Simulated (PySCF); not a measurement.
H₂BO₃, charge -1, singlet, at a GFN2-xTB geometry (a state made from the parent by changing its charge) (in this run its highest filled SCF level lies above zero, so its values depend strongly on the basis, on diffuse functions most of all); B3LYP/cc-pVDZ (PySCF).

Input for PySCF:
```python
from pyscf import gto, scf, dft, solvent

mol = gto.Mole()
mol.atom = '''
    O     1.39719664   -0.49191128    0.00502636
    B     0.21035898   -0.07406112    0.00075676
    O    -0.98571404   -0.94172050   -0.01182380
    O    -0.17838640    1.35156556    0.00763599
    H    -1.78424660   -0.41233325    0.00450589
    H    -1.13231782    1.43916864   -0.01499811
'''
mol.basis = 'cc-pvdz'
mol.charge = -1
mol.verbose = 4
mol.build()

mf = dft.RKS(mol)
mf.xc = 'b3lyp'
mf.kernel()
```

The log (banner, timings and long lists left out):

```
PySCF version 2.14.0

[INPUT] verbose = 4
[INPUT] num. atoms = 6
[INPUT] num. electrons = 32
[INPUT] charge = -1
[INPUT] spin (= nelec alpha-beta = 2S) = 0
[INPUT] symmetry False subgroup None
[INPUT] Mole.unit = angstrom
[INPUT] Symbol           X                Y                Z      unit          X                Y                Z       unit  Magmom
[INPUT]  1 O      1.397196640000  -0.491911280000   0.005026360000 AA    2.640318991763  -0.929577596784   0.009498443803 Bohr   0.0
[INPUT]  2 B      0.210358980000  -0.074061120000   0.000756760000 AA    0.397520860043  -0.139955233279   0.001430069142 Bohr   0.0
[INPUT]  3 O     -0.985714040000  -0.941720500000  -0.011823800000 AA   -1.862729572739  -1.779593830888  -0.022343743752 Bohr   0.0
[INPUT]  4 O     -0.178386400000   1.351565560000   0.007635990000 AA   -0.337101440347   2.554088747794   0.014429929790 Bohr   0.0
[INPUT]  5 H     -1.784246600000  -0.412333250000   0.004505890000 AA   -3.371737412686  -0.779196914552   0.008514898047 Bohr   0.0
[INPUT]  6 H     -1.132317820000   1.439168640000  -0.014998110000 AA   -2.139770565765   2.719634576663  -0.028342320286 Bohr   0.0

nuclear repulsion = 105.263498784548
number of shells = 26
number of NR pGTOs = 118
number of NR cGTOs = 66
basis = cc-pvdz
ecp = {}

******** <class 'pyscf.dft.rks.RKS'> ********
method = RKS
initial guess = minao
damping factor = 0
level_shift factor = 0
DIIS = <class 'pyscf.scf.diis.CDIIS'>
diis_start_cycle = 1
diis_space = 8
diis_damp = 0
SCF conv_tol = 1e-09
SCF conv_tol_grad = None
SCF max_cycles = 50
direct_scf = True
direct_scf_tol = 1e-13
XC library pyscf.dft.libxc version 7.1.2
    S. Lehtola, C. Steigemann, M. J. T. Oliveira, and M. A. L. Marques,  SoftwareX 7, 1–5 (2018)
XC functionals = b3lyp
    P. J. Stephens, F. J. Devlin, C. F. Chabalowski, and M. J. Frisch,  J. Phys. Chem. 98, 11623 (1994)
radial grids:
    Treutler-Ahlrichs [JCP 102, 346 (1995); DOI:10.1063/1.469408] (M4) radial grids

becke partition: Becke, JCP 88, 2547 (1988); DOI:10.1063/1.454033
pruning grids: <function nwchem_prune>
grids dens level: 3
symmetrized grids: False
atomic radii adjust function: <function treutler_atomic_radii_adjust>
small_rho_cutoff = 0
Set gradient conv threshold to 3.16228e-05
Initial guess from minao.
tot grids = 75912
init E= -252.103709717273
  HOMO = -0.42604292368457  LUMO = -0.0201547529729931  gap/eV = 11.04478
cycle= 1 E= -251.541266698716  delta_E= 0.562  |g|= 1.32  |ddm|= 2.38
  HOMO = 0.22043164770448  LUMO = 0.244539295051907  gap/eV = 0.65600
cycle= 2 E= -249.146817885253  delta_E= 2.39  |g|= 2.79  |ddm|= 6.81
  HOMO = 0.0094746867006803  LUMO = 0.255194768797404  gap/eV = 6.68638
cycle= 3 E= -251.66392273724  delta_E= -2.52  |g|= 1.01  |ddm|=  6.7
  HOMO = -0.0439178733437298  LUMO = 0.224513433270763  gap/eV = 7.30439
cycle= 4 E= -251.862955773298  delta_E= -0.199  |g|= 0.261  |ddm|= 0.543
  HOMO = 0.0105388252234966  LUMO = 0.201690343473661  gap/eV = 5.20150
cycle= 5 E= -251.883317002418  delta_E= -0.0204  |g|= 0.0574  |ddm|= 0.308
  HOMO = 0.0101684226028826  LUMO = 0.208819642600646  gap/eV = 5.40558
cycle= 6 E= -251.883885310009  delta_E= -0.000568  |g|= 0.0167  |ddm|= 0.0467
  HOMO = 0.0096404125324896  LUMO = 0.208911431108818  gap/eV = 5.42244
cycle= 7 E= -251.8839423638  delta_E= -5.71e-05  |g|= 0.00301  |ddm|= 0.0163
  HOMO = 0.0090729998106025  LUMO = 0.208636157090856  gap/eV = 5.43039
cycle= 8 E= -251.883944518222  delta_E= -2.15e-06  |g|= 0.000418  |ddm|= 0.00343
  HOMO = 0.00908453334862402  LUMO = 0.208647016318194  gap/eV = 5.43037
cycle= 9 E= -251.883944553596  delta_E= -3.54e-08  |g|= 6.08e-05  |ddm|= 0.00037
  HOMO = 0.00907727505869538  LUMO = 0.208653023247024  gap/eV = 5.43073
cycle= 10 E= -251.883944554378  delta_E= -7.82e-10  |g|= 1.35e-05  |ddm|= 5.77e-05
  HOMO = 0.00907354993350573  LUMO = 0.208654731945496  gap/eV = 5.43088
Extra cycle  E= -251.883944554329  delta_E= 4.88e-11  |g|= 2.11e-05  |ddm|= 2.37e-05
converged SCF energy = -251.883944554329
```
